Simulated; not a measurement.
Computed with an electronic-structure code on PBE0-D4/def2-TZVP structures; ΔE is electronic, products minus reactants. CCSD(T)/CBS is the MP2 limit (def2-TZVPP, def2-QZVPP) plus CCSD(T) − MP2 in def2-TZVPP, frozen cores. This one scheme is used for every species. DFT in def2-TZVPP. B3LYP here is the variant with VWN-RPA as its local correlation; programs differ in this. HSE06 is defined as in plane-wave codes. Each species was taken in one conformer, which may not be the lowest.

Consider the ligand exchange at a B–S bond: `CSB[SiH2]O` + NH₃ → `NB[SiH2]O` + CH₃SH.

```json
{"level": "revPBE-D4", "ΔE (kJ/mol)": "-17.4", "difference from CCSD(T)/CBS": "6.2"}
{"level": "BLYP-D4", "ΔE (kJ/mol)": "-26.0", "difference from CCSD(T)/CBS": "-2.4"}
{"level": "r2SCAN-D4", "ΔE (kJ/mol)": "-20.6", "difference from CCSD(T)/CBS": "3.0"}
{"level": "B97M-V", "ΔE (kJ/mol)": "-19.8", "difference from CCSD(T)/CBS": "3.8"}
{"level": "PBE0-D4", "ΔE (kJ/mol)": "-23.0", "difference from CCSD(T)/CBS": "0.6"}
{"level": "B3LYP-D4", "ΔE (kJ/mol)": "-28.7", "difference from CCSD(T)/CBS": "-5.1"}
{"level": "r2SCANh-D4", "ΔE (kJ/mol)": "-21.8", "difference from CCSD(T)/CBS": "1.8"}
{"level": "BHLYP-D4", "ΔE (kJ/mol)": "-31.6", "difference from CCSD(T)/CBS": "-8.0"}
{"level": "CAM-B3LYP-D4", "ΔE (kJ/mol)": "-35.4", "difference from CCSD(T)/CBS": "-11.8"}
{"level": "ωB97X-V", "ΔE (kJ/mol)": "-30.3", "difference from CCSD(T)/CBS": "-6.7"}
{"level": "ωB97M-V", "ΔE (kJ/mol)": "-30.3", "difference from CCSD(T)/CBS": "-6.7"}
{"level": "B2PLYP", "ΔE (kJ/mol)": "-30.6", "difference from CCSD(T)/CBS": "-7.0"}
{"level": "PBE-QIDH", "ΔE (kJ/mol)": "-25.0", "difference from CCSD(T)/CBS": "-1.4"}
{"level": "PBE", "ΔE (kJ/mol)": "-24.0", "difference from CCSD(T)/CBS": "-0.4"}
{"level": "revPBE", "ΔE (kJ/mol)": "-24.3", "difference from CCSD(T)/CBS": "-0.7"}
{"level": "BLYP", "ΔE (kJ/mol)": "-34.1", "difference from CCSD(T)/CBS": "-10.5"}
{"level": "r2SCAN", "ΔE (kJ/mol)": "-21.7", "difference from CCSD(T)/CBS": "1.9"}
{"level": "PBE0", "ΔE (kJ/mol)": "-26.7", "difference from CCSD(T)/CBS": "-3.1"}
{"level": "B3LYP", "ΔE (kJ/mol)": "-35.4", "difference from CCSD(T)/CBS": "-11.8"}
{"level": "r2SCANh", "ΔE (kJ/mol)": "-23.1", "difference from CCSD(T)/CBS": "0.5"}
{"level": "r2SCAN0", "ΔE (kJ/mol)": "-25.0", "difference from CCSD(T)/CBS": "-1.4"}
{"level": "HSE06", "ΔE (kJ/mol)": "-26.5", "difference from CCSD(T)/CBS": "-2.9"}
{"level": "BHLYP", "ΔE (kJ/mol)": "-38.2", "difference from CCSD(T)/CBS": "-14.6"}
{"level": "CAM-B3LYP", "ΔE (kJ/mol)": "-39.4", "difference from CCSD(T)/CBS": "-15.8"}
{"level": "LC-ωPBE", "ΔE (kJ/mol)": "-33.8", "difference from CCSD(T)/CBS": "-10.2"}
{"level": "RPA@PBE/def2-TZVPP", "ΔE (kJ/mol)": "-29.5", "difference from CCSD(T)/CBS": "-5.9"}
{"level": "HF/def2-SVP", "ΔE (kJ/mol)": "-52.8", "difference from CCSD(T)/CBS": "-29.2"}
{"level": "MP2/def2-SVP", "ΔE (kJ/mol)": "-38.3", "difference from CCSD(T)/CBS": "-14.7"}
{"level": "CCSD/def2-SVP", "ΔE (kJ/mol)": "-43.6", "difference from CCSD(T)/CBS": "-20.0"}
{"level": "CCSD(T)/def2-SVP", "ΔE (kJ/mol)": "-40.4", "difference from CCSD(T)/CBS": "-16.8"}
{"level": "HF/def2-TZVPP", "ΔE (kJ/mol)": "-43.6", "difference from CCSD(T)/CBS": "-20.0"}
{"level": "MP2/def2-TZVPP", "ΔE (kJ/mol)": "-22.6", "difference from CCSD(T)/CBS": "1.0"}
{"level": "SCS-MP2/def2-TZVPP", "ΔE (kJ/mol)": "-28.8", "difference from CCSD(T)/CBS": "-5.2"}
{"level": "CCSD/def2-TZVPP", "ΔE (kJ/mol)": "-30.9", "difference from CCSD(T)/CBS": "-7.3"}
{"level": "CCSD(T)/def2-TZVPP", "ΔE (kJ/mol)": "-26.4", "difference from CCSD(T)/CBS": "-2.8"}
{"level": "HF/def2-QZVPP", "ΔE (kJ/mol)": "-44.2", "difference from CCSD(T)/CBS": "-20.6"}
{"level": "MP2/def2-QZVPP", "ΔE (kJ/mol)": "-21.1", "difference from CCSD(T)/CBS": "2.5"}
{"level": "HF/CBS(def2)", "ΔE (kJ/mol)": "-44.3", "difference from CCSD(T)/CBS": "-20.7"}
{"level": "MP2/CBS(def2)", "ΔE (kJ/mol)": "-19.7", "difference from CCSD(T)/CBS": "3.9"}
{"level": "CCSD/CBS(def2)", "ΔE (kJ/mol)": "-28.0", "difference from CCSD(T)/CBS": "-4.4"}
{"level": "CCSD(T)/CBS", "ΔE (kJ/mol)": "-23.6", "difference from CCSD(T)/CBS": "0"}
```

**Question.** What do rigid-rotor, harmonic-oscillator terms from PBE0-D4/def2-TZVP frequencies (298.15 K, 1 bar) make of the CCSD(T)/CBS value? (An estimate is asked.)

**Answer.** Computed: ΔZPE = +0.8 kJ/mol, ΔH = -26.0 kJ/mol, ΔS = 8 J/(mol·K), ΔG = -28.4 kJ/mol.

Largest T1 diagnostic among the species: 0.014.

At CCSD(T), def2-SVP lies −16.8 kJ/mol from the extrapolated value and def2-TZVPP −2.8 kJ/mol. The D4 term adds +6.7 kJ/mol with B3LYP and +3.7 kJ/mol with PBE0; it sums over pairs of atoms, weighted by their polarisabilities, and B3LYP, whose exchange is more repulsive, gets the larger term.

CCSD(T)/CBS has its own doubt, a few kJ/mol and more with outer-core shells, so smaller differences from it don't rank the levels.

Wall-clock times of runs on species here (4 to 12 atoms): BLYP-D4/def2-TZVPP single point (4 runs), 0.3 to 2.4 s each; CAM-B3LYP-D4/def2-TZVPP single point (4 runs), 0.45 to 3.7 s each; CCSD(T)/def2-SVP single point (4 runs), 0.2 to 5 s each; wB97X-V/def2-TZVPP single point (4 runs), 0.9 to 8.5 s each; CCSD(T)/def2-QZVPP single point (2 runs), 10 to 14 s each; PBE0-D4/def2-TZVP vibrational analysis (4 runs), 7.5 s to 2.5 min each. They ran on 2 to 4 threads of various AMD EPYC, Arm Neoverse and Intel Xeon processors. The hosts were shared, and the program was a development build.
